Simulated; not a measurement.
Species: Cd XII. Configuration: [Kr] 4d1.

Calculated with a radial shooting solver on a logarithmic mesh with Libxc functionals: scalar-relativistic Kohn-Sham, BLYP, spin-polarised, spherical densities, finite nucleus; open shells are filled with parallel spins first (spin-orbit coupling, left out, can overturn this in heavy ions); Fermi nuclear charge, rms radius 4.6087 fm.

Energy parts (eV):
| part | energy |
|---|---|
| total | -151217.701 |
| kinetic | 157410.185 |
| electron-nucleus | -356997.910 |
| Hartree | 52366.740 |
| exchange-correlation | -3996.715 |

Orbitals (lengths in bohr, moments of r in powers of bohr):
orbital,occ.,eigenvalue (eV),<r>
1s down,1,-26761.00,0.03040
1s up,1,-26761.00,0.03040
2s up,1,-4173.014,0.1316
2s down,1,-4172.654,0.1316
2p up,3,-3768.994,0.1148
2p down,3,-3768.718,0.1148
3s up,1,-961.1542,0.3573
3s down,1,-960.9682,0.3573
3p up,3,-828.6535,0.3557
3p down,3,-828.4410,0.3556
3d up,5,-622.1008,0.3323
3d down,5,-621.7754,0.3322
4s up,1,-314.1477,0.8232
4s down,1,-312.6554,0.8227
4p up,3,-271.5801,0.8678
4p down,3,-270.0583,0.8675
4d up,1,-206.9691,0.9515
4d down,0,-205.4558,0.9521

The highest occupied level is 4d up at -206.97 eV. Summed over all electrons, <r^2> = 10.28 bohr^2, which gives a Langevin (diamagnetic) susceptibility term of -8.15 x 10^-6 cm^3/mol.

Time and hardware: the run behind this needed 0.25 s of wall time on one thread (processor not recorded).
